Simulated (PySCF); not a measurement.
C4H9, doublet, geometry from GFN2-xTB.

The PySCF input:
```python
from pyscf import gto, scf

mol = gto.M(
    atom='''
C     0.802279    1.764772   -0.156944
C     0.521419    0.400381    0.335212
C    -0.744908   -0.310536    0.053762
C    -0.534390   -1.811535   -0.166555
H     1.852789    1.873334   -0.433665
H    -1.484987   -2.307418   -0.349533
H     0.605066    2.521196    0.614694
H     0.182325    2.006382   -1.018695
H    -0.072423   -2.261597    0.709042
H     0.115524   -1.979906   -1.021981
H     1.210297   -0.044783    1.033545
H    -1.229456    0.127102   -0.823204
H    -1.445533   -0.192802    0.896945
''',
    basis='def2-sv(p)',
    charge=0,
    spin=1,
    verbose=4,
    max_memory=1800,
)

mf = scf.UHF(mol)
mf = mf.density_fit(auxbasis='def2-universal-jkfit')
mf.kernel()
```

Q: Estimate the total energy that PySCF with DF-HF/def2-SV(P) returns for this input.

A: -156.5334 Eh

Q: Estimate the dipole moment that DF-HF/def2-SV(P) returns for this input.

A: 0.13 D

Q: Give the HOMO energy at the level DF-HF/def2-SV(P).

A: -8.80 eV

Q: Predict the number of basis functions from DF-HF/def2-SV(P).

A: 74

Q: Estimate the <S^2> that DF-HF/def2-SV(P) returns for this input.

A: 0.764

Q: Estimate the nuclear repulsion energy that DF-HF/def2-SV(P) returns for this input.

A: 122.9153 Eh

These values belong to the state on which the SCF converged, which isn't shown to be the lowest.
